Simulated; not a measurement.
Task: These are the eigenvalues of the occupied orbitals of an atom or ion with whole-number occupations (eV). Calculated with a radial shooting solver on a logarithmic mesh with Libxc functionals: Dirac Kohn-Sham, PBE, spin-unpolarised, spherical densities, point nucleus.

| orbital | eigenvalue |
|---|---|
| 1s1/2 | -118977.7 |
| 2s1/2 | -22342.74 |
| 2p1/2 | -21546.18 |
| 2p3/2 | -17504.08 |
| 3s1/2 | -5689.716 |
| 3p1/2 | -5329.114 |
| 3p3/2 | -4395.027 |
| 3d3/2 | -3829.307 |
| 3d5/2 | -3641.079 |
| 4s1/2 | -1489.010 |
| 4p1/2 | -1326.290 |
| 4p3/2 | -1081.404 |
| 4d3/2 | -823.8770 |
| 4d5/2 | -779.0221 |
| 4f5/2 | -440.4762 |
| 4f7/2 | -428.6757 |
| 5s1/2 | -363.2505 |
| 5p1/2 | -299.6330 |
| 5p3/2 | -240.8130 |
| 5d3/2 | -147.8473 |
| 5d5/2 | -139.0563 |
| 6s1/2 | -86.4395 |
| 6p1/2 | -67.2975 |
| 6p3/2 | -56.6715 |
| 5f5/2 | -41.6567 |

Which element is it, and in what charge state? The configuration may be excited. Open shells, if any, fill j = l - 1/2 first.

Result: Z = 93, neptunium, charge +4: Np4+ in [Rn] 5f3. The list shows which subshells hold electrons but not how many an open one holds; the 1s level, -4372.3 hartree, gives Z - s = 93.5 by -(Z - s)^2/2, which with screening and relativity narrows Z to a few neighbours, and the depths of the outer levels then fix element, charge and occupations together.

Timing: the run behind this took 0.22 s of wall time on one thread (processor not recorded).
